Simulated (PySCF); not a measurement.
A PySCF script (with the pyscf-properties extension) for the NMR shieldings of SMILES [SiH3][Se][SiH2]Br, BrH5SeSi2, on a GFN2-xTB geometry:

```python
import basis_set_exchange as bse
import numpy as np
from pyscf import gto, dft
from pyscf.prop import nmr

atoms = """
Si   -1.745437   -0.188284    0.405930
Se   -0.248366    1.500746   -0.042931
Si    1.654869    0.361680   -0.535428
Br    2.099585   -1.191813    0.984346
H    -2.964039    0.549250    0.691601
H    -1.225986   -0.949473    1.534123
H    -1.830676   -1.001209   -0.804082
H     2.749087    1.310605   -0.482294
H     1.524524   -0.385507   -1.776445
"""
names = dict.fromkeys(["Si", "Se", "Br", "H"], "pcSseg-1")
basis = {el: gto.basis.parse(bse.get_basis(n, elements=[el], fmt="nwchem")) for el, n in names.items()}
mol = gto.M(atom=atoms, basis=basis, charge=0, verbose=0)
mf = dft.RKS(mol, xc="PBE0")
mf.grids.level = 2
mf.grids.alignment = dft.numint.BLKSIZE   # the property module wants whole blocks of grid points
mf.conv_tol = 1e-9
mf.kernel()

calc = nmr.RKS(mf)   # GIAO
C = mf.mo_coeff
Co = C[:, mf.mo_occ > 0]
resp = mf.gen_response(singlet=True, hermi=2)
def vind(x):   # induced exchange potential for any number of trial vectors
    d = np.einsum("pi,xij,qj->xpq", C, 2 * x.reshape(-1, C.shape[1], Co.shape[1]), Co, optimize=True)
    return np.einsum("xpq,pi,qj->xij", resp(d - d.transpose(0, 2, 1)), C, Co, optimize=True).ravel()
mo1, _ = nmr.rhf.solve_mo1(calc, with_cphf=vind)
sigma = calc.kernel(mo1)
for i, s in enumerate(sigma):   # ppm
    w = np.linalg.eigvalsh((s + s.T) / 2)
    print("%2d %-2s iso %8.1f  s11 %8.1f  s22 %8.1f  s33 %8.1f" % (i, mol.atom_pure_symbol(i), w.mean(), *w))
```

Q: What are the results?

A: 
```
 0 Si iso    412.8  s11    381.4  s22    410.6  s33    446.5
 1 Se iso   2266.7  s11   2054.5  s22   2238.7  s33   2506.8
 2 Si iso    348.3  s11    267.3  s22    386.6  s33    391.1
 3 Br iso   2660.1  s11   2439.0  s22   2700.6  s33   2840.6
 4 H  iso     27.1  s11     22.7  s22     24.6  s33     33.9
 5 H  iso     26.8  s11     21.6  s22     26.8  s33     31.9
 6 H  iso     26.9  s11     22.8  s22     24.4  s33     33.6
 7 H  iso     25.7  s11     20.0  s22     24.7  s33     32.6
 8 H  iso     25.5  s11     19.5  s22     24.8  s33     32.1
```

These numbers come from an equivalent density-fitted implementation of the same equations, which agrees with the script to about 0.01 ppm for H and up to a few tenths of a ppm for heavy atoms, so last digits may differ.

Relativistic effects, spin–orbit coupling among them, are left out; they matter for Br, Se and for the light atoms bonded to it.

Size and cost of the density-fitted run: 155 basis functions, 18 s wall time on 1 thread of an Arm Neoverse V2, shared host; peak memory 0.71 GiB.
